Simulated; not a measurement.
Consider the substitution at a C–C bond: `CC(N)=C=O` + `[OH][Mo]([F])(=[S])([Cl])[Cl]` → `C[O][Mo]([F])(=[S])([Cl])[Cl]` + `NC=C=O`.

Gas-phase electronic energies from the program, PBE0-D4/def2-TZVP geometries. CCSD(T)/CBS adds triple-zeta CCSD(T) − MP2 to the extrapolated MP2 energy (def2 sets, frozen cores). Functionals use def2-TZVPP. HSE06 is defined as in plane-wave codes. Elements past krypton have def2 core potentials. For Mo outer-core shells are correlated without core-valence functions, which leaves a few kJ/mol of doubt a bond. One conformer a species, not always the lowest.

Is it downhill or uphill in electronic energy at CCSD(T)/CBS, and by how much? (Best estimate.)

Computed: Uphill: ΔE = +0.32 eV.

What do these levels give: r2SCAN-D4, r2SCAN0-D4, HSE06-D4, CAM-B3LYP-D4, r2SCAN, r2SCANh, r2SCAN0, BHLYP, CAM-B3LYP, LC-ωPBE, RPA@PBE/def2-TZVPP, CCSD/def2-SVP? (An estimate is asked.)

Computed: r2SCAN-D4 0.32, r2SCAN0-D4 0.34, HSE06-D4 0.34, CAM-B3LYP-D4 0.29, r2SCAN 0.33, r2SCANh 0.34, r2SCAN0 0.35, BHLYP 0.31, CAM-B3LYP 0.31, LC-ωPBE 0.37, RPA@PBE/def2-TZVPP 0.27, CCSD/def2-SVP 0.24 eV.

Largest T1 diagnostic among the species: 0.024, so the coupled-cluster value is less sure than usual.

At CCSD(T), def2-SVP lies −0.10 eV from the extrapolated value and def2-TZVPP −0.03 eV. Leaving LDA and LC-ωPBE aside and taking each functional with its dispersion term where it has one, the values, not all of them listed here, spread over 0.08 eV, from BLYP-D4 to ωB97M-V.

Wall times of runs on species here (7 to 10 atoms): BLYP-D4/def2-TZVPP single point (4 runs), 1.1 to 8 s each on 2 to 8 threads, plus one NVIDIA H100 GPU for one of the runs; PBE0-D4/def2-TZVP vibrational analysis (4 runs), 47 s to 3.2 min each on 2 to 8 threads, plus one NVIDIA H100 GPU for one of the runs. They ran on various AMD EPYC and Arm Neoverse processors. The hosts and some GPUs were shared, and the program was a development build.
